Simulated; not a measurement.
CH6O2SSi (`CO[SiH](O)S`) at its PBE0-D4/def2-TZVP geometry, where that method's forces vanish. The species carries charge 0 and has multiplicity 1.

```xyz
11

C     1.4667    0.8092    0.4857
O     0.4342   -0.1293    0.6969
Si   -0.5509   -0.6888   -0.4827
O    -1.5589   -1.7405    0.2539
S    -1.6723    0.8341   -1.4495
H     2.2253    0.4198   -0.2018
H     1.0718    1.7454    0.0787
H     1.9404    1.0137    1.4467
H     0.2435   -1.3071   -1.5710
H    -1.2419   -2.1104    1.0807
H    -2.3579    1.1538   -0.3376
```

(1) What forces (eV/Å) does PBE-D4/def2-TZVPP give on these atoms in the Gaussian-basis code of the program? (An estimate is asked.)

Results:

(1) The program gave:
```
C1   0.173  0.149 -0.031
O2  -0.028 -0.153  0.473
Si3  0.020  0.060 -0.357
O4  -0.489 -0.192 -0.136
S5  -0.014  0.121 -0.359
H6   0.181 -0.062 -0.149
H7  -0.067  0.216 -0.090
H8   0.115  0.056  0.202
H9   0.092 -0.066 -0.149
H10  0.137 -0.183  0.384
H11 -0.121  0.056  0.212
```

Wall-clock times of runs on this molecule (11 atoms): PBE-D4/def2-TZVPP single point, 2.8 s; PBE0-D4/def2-TZVPP single point, 3.6 s; PBE0-D4/def2-TZVP relaxation, 2.1 min. They ran on 4 threads of Arm Neoverse V1. The hosts were shared with other jobs. The program was a development build.
